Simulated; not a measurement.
Polarisability of neutral hassium, [Rn] 5f14 6d6 7s2, at imaginary frequency. Method: scalar-relativistic Kohn-Sham, LB94 model potential, spin-polarised, spherical densities, finite nucleus; open shells are filled with parallel spins first (spin-orbit coupling, left out, can overturn this in heavy ions); Fermi nuclear charge, rms radius 5.97 fm (estimated from 0.836 A^(1/3) + 0.57 fm); computed with a radial shooting solver on a logarithmic mesh with Libxc functionals. Response by self-consistent Sternheimer equations with the Hartree and adiabatic LDA kernel, the relativistic mass of each level held fixed and spin-orbit coupling left out.

w (hartree),alpha1(iw) (bohr^3)
0.00266,38.68
0.0143,38.60
0.0360,38.22
0.0697,37.04
0.118,34.47
0.186,30.19
0.280,24.56
0.413,18.57
0.605,13.12
0.892,8.682
1.35,5.348
2.12,3.013
3.59,1.492
6.94,0.5835
17.5,0.1328

Static values: alpha1 = 38.68 bohr^3 (5.731 angstrom^3; uncoupled 81.27). C6 = 469.1, triple-dipole C9 = 12410 atomic units. One-pole (London) frequency 4 C6 / (3 alpha1^2) = 0.418 hartree, against 0.359 for minus the highest occupied eigenvalue. Recommended static value: 36 bohr^3 (Schwerdtfeger and Nagle, 2023 table).

The run behind this needed 5 s (wall time) on one thread (processor not recorded).
